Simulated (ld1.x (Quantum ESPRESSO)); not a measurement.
# Pu (Z = 94), PAW: configuration errors across variants

```
Element                 : plutonium (Pu)
Generator               : ld1.x (Quantum ESPRESSO) 7.5
Type                    : PAW
Functional              : PBE
Relativity              : scalar-relativistic
Frozen core             : [Xe] 4f14 5d10
Valence charge          : 16
Reference configuration : 5f6 6s2 6p6 6d0 7s1 7p1
Partial waves           : 6s (bound): rcut 1.80, rcutus 1.95 bohr; 7s (bound): rcut 1.80, rcutus 1.95 bohr; 6p (bound): rcut 2.80, rcutus 3.20 bohr; 7p (bound): rcut 2.80, rcutus 3.20 bohr; 6d (bound, empty): rcut 2.65, rcutus 3.10 bohr; 6d channel at 3.7 Ry: rcut 2.65, rcutus 3.10 bohr; 5f (bound): rcut 1.30, rcutus 1.40 bohr; 5f channel at 1.9 Ry: rcut 1.30, rcutus 1.40 bohr
Local potential         : all-electron potential smoothed inside 2.25 bohr (lloc = -1)
Core correction         : Bessel-smoothed model core inside 0.85 bohr
Augmentation charge     : PSQ, radius 0.95 bohr
```

All-electron excitation energies from the reference (eV): (1) 5f6 6s2 6p6 6d0 7s2 7p0 -3.004; (2) 5f6 6s2 6p6 6d0 7s1 7p0 3.323; (3) 5f6 6s2 6p6 6d0 7s0 7p0 15.044; (4) 5f6 6s2 6p6 6d1 7s1 7p0 -0.443; (5) 5f6 6s2 6p6 6d1 7s0 7p0 5.522.

The overlap operator is not positive definite (basis up to 400 Ry) in “base”, “waves 6d (bound): rcut 2.65, rcutus 3.58 bohr; 6d channel at 3.7 Ry: rcut 2.65, rcutus 3.58 bohr”, “waves 5f (bound): rcut 0.94, rcutus 1.00 bohr; 5f channel at 1.9 Ry: rcut 0.94, rcutus 1.00 bohr”, “augmentation GAUSS, radius 1.10 bohr”, “local potential all-electron potential smoothed inside 1.20 bohr (lloc = -1)”, “wave 5f channel at 1.9 Ry: rcut 1.30, rcutus 1.40 bohr becomes 5f channel at 1.03 Ry: rcut 1.30, rcutus 1.40 bohr”. Such files are unfit for use, however small their errors in these radial tests.

4 further variants failed, have other tests or another functional or relativity, and are left out.

A true bound ghost makes a file unfit for plane-wave use even where its test errors are small: the radial tests pick states by their node count and pass the ghost by.

Errors AE − PS in meV (a dash: test not solved or not reliable):

```tsv
change	(1)	(2)	(3)	(4)	(5)	bound ghosts
base	+3.0	-2.7	-12	+0.7	-2.2	not determined (overlap not positive)
waves 6d (bound): rcut 2.65, rcutus 3.58 bohr; 6d channel at 3.7 Ry: rcut 2.65, rcutus 3.58 bohr	+3.0	-2.7	-12	+1.0	-2.2	not determined (overlap not positive)
waves 5f (bound): rcut 0.94, rcutus 1.00 bohr; 5f channel at 1.9 Ry: rcut 0.94, rcutus 1.00 bohr	+2.9	-2.7	-12	+0.8	-2.2	not determined (overlap not positive)
augmentation GAUSS, radius 1.10 bohr	–	–	–	–	–	not determined (overlap not positive)
local potential all-electron potential smoothed inside 1.20 bohr (lloc = -1)	+2.7	-2.9	-13	-0.9	-7.4	s (p not tested, overlap not positive)
wave 5f channel at 1.9 Ry: rcut 1.30, rcutus 1.40 bohr becomes 5f channel at 1.03 Ry: rcut 1.30, rcutus 1.40 bohr	+3.0	-2.7	-12	+0.7	-2.2	not determined (overlap not positive)
```

Q: Give the same row for: local potential all-electron potential smoothed inside 2.60 bohr (lloc = -2).

A: +3.1, -2.8, -11, -0.3, -5.3; bound ghosts: none.

Cost: 7 timed runs behind this needed 3.5 to 6.5 s of wall time each (median 4.7 s), on one thread (processor not recorded).
